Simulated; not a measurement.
**Ligand exchange: CBrClF2 + C2H9FSi2 → CBrF3 + C2H9ClSi2**

Species: CBrClF2 `FC(F)(Cl)Br`, singlet; C2H9FSi2 `C[SiH2][SiH](C)F`, singlet; CBrF3 (bromofluoroform) `FC(F)(F)Br`, singlet; C2H9ClSi2 `C[SiH2][SiH](C)Cl`, singlet. The partners trade Cl for F: C–Cl and Si–F bonds give way to C–F and Si–Cl.

Shapes, held fixed at every level: PBE0-D4/def2-TZVP. Flexible molecules stand in one conformer, not always the lowest. Programs: an electronic-structure code. Electronic energies: no zero-point or thermal term.

(1) Estimate ΔE of this reaction.

Answers

(1) The highest level, CCSD(T)/def2-TZVPP, gives ΔE = -8.6 kJ/mol; the levels span -20.9 to -4.0. The column of differences is taken from that level and isn't an error. No measured value is set beside it here. Relativity is left out for Br. Outer-core shells of Br are correlated, in sets that cover them unevenly.

| level | kind | ΔE (kJ/mol) | less CCSD(T)/def2-TZVPP |
| --- | --- | --- | --- |
| HF/def2-TZVPP | Hartree–Fock | -20.9 | -12.3 |
| r2SCAN-D4/def2-TZVPP | meta-GGA | -11.6 | -3.0 |
| PBE0-D4/def2-TZVPP | global hybrid | -16.1 | -7.5 |
| wB97M-V/def2-TZVPP | range-separated hybrid | -11.0 | -2.4 |
| wB97X-V/def2-TZVPP | range-separated hybrid | -11.5 | -2.9 |
| B2PLYP/def2-TZVPP | double hybrid | -4.0 | +4.6 |
| CCSD/def2-TZVPP | coupled cluster or CI | -10.0 | -1.4 |
| CCSD(T)/def2-TZVPP | coupled cluster or CI | -8.6 | 0.0 |

Run times: 27 timed runs behind this (inputs of 5 to 14 atoms) took 1.4 s to 4.3 min of wall time each (median 4.2 s), on 2 to 4 threads of various AMD EPYC and Arm Neoverse processors (where recorded), plus one NVIDIA H100 GPU for 6 of the runs. Some hosts and some GPUs were shared with other jobs. The program was a development build.
